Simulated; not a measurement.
The numbers below are computed, except where a source is named.
Es52+, 47 electrons, occupied as [Kr] 4d10 4f1.

Level of theory: Dirac Kohn-Sham, BLYP, spin-unpolarised, spherical densities, finite nucleus; open shells fill j = l - 1/2 first; Fermi nuclear charge, rms radius 5.85 fm (estimated from 0.836 A^(1/3) + 0.57 fm) (a radial shooting solver on a logarithmic mesh with Libxc functionals).

Energy parts (eV):
total: -873136.95
kinetic: 1129182.15
electron-nucleus: -2175970.33
Hartree: 185721.99
exchange-correlation: -12070.77

Orbitals (lengths in bohr, moments of r in powers of bohr; <r^-3> diverges for s and p1/2; r(max) is where P^2 peaks):
orbital  occ.  eigenvalue (eV)      <r^2>       <r^4>    r(max)  <r^-3>  small-component weight
1s1/2       2        -141178.0  0.0002116   1.315e-07  0.007067       -                1.51e-01
2s1/2       2        -29211.62   0.003075  0.00001712   0.04325       -                3.62e-02
2p1/2       2        -28365.98   0.002076   9.516e-06   0.03012       -                3.65e-02
2p3/2       4        -22815.18   0.003232  0.00002057   0.04002   46300                2.99e-02
3s1/2       2        -9416.229    0.01971   0.0005895    0.1223       -                1.27e-02
3p1/2       2        -9027.488    0.01752   0.0004902    0.1126       -                1.27e-02
3p3/2       4        -7703.478    0.02328   0.0008420    0.1317   12110                1.08e-02
3d3/2       4        -7098.444    0.01727   0.0005184    0.1007    2163                1.06e-02
3d5/2       6        -6841.323    0.01877   0.0006011    0.1057    1592                1.02e-02
4s1/2       2        -4123.329    0.08164    0.009355    0.2635       -                5.37e-03
4p1/2       2        -3945.681    0.07942    0.009029    0.2578       -                5.30e-03
4p3/2       4        -3528.213    0.09849     0.01372    0.2897    3968                4.63e-03
4d3/2       4        -3254.409    0.09171     0.01239    0.2733   705.4                4.45e-03
4d5/2       6        -3173.947    0.09686     0.01375    0.2817   508.8                4.30e-03
4f5/2       1        -2845.733    0.07838    0.009636    0.2268   141.2                3.98e-03
4f7/2       0        -2820.585    0.08040     0.01009    0.2302   131.6                3.92e-03

The highest occupied level is 4f5/2 at -2845.7 eV. The electron density at the nucleus is 1.119e+07 e/bohr^3.

Run time: the run behind this needed 0.1 s (wall time) on one thread (processor not recorded).
